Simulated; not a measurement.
System: LiO, net charge 0, doublet state. SMILES: [O][Li]
Coordinates optimised at B3LYP-D3(BJ)/def2-TZVP:
```xyz
2

Li     0.0000     0.0000    -1.2241
O      0.0000     0.0000     0.4590
```
Charge 0, spin multiplicity 2.

Property: vertical electron affinity (to the triplet state of charge -1; a negative value means that the extra electron is unbound and the number depends on the basis; each state is the SCF solution reached for its spin), in eV. Valence correlation only, unless marked. UHF or UKS for open shells. No spin-orbit coupling. No relativistic terms. Anions need diffuse functions: def2-D sets add few. 

```
level                 program  vertical electron affinity (eV)
--------------------  -------  -------------------------------
SVWN5/def2-TZVPD      unnamed                             0.36
PBE/def2-TZVPD        unnamed                                ?
r2SCAN/def2-TZVPD     unnamed                             0.32
CAM-B3LYP/def2-TZVPD  unnamed                             0.36
CCSD/def2-QZVPPD      unnamed                             0.32
```

### Question
One entry is withheld; supply it.

### Answer

- PBE/def2-TZVPD, vertical electron affinity (eV): 0.39
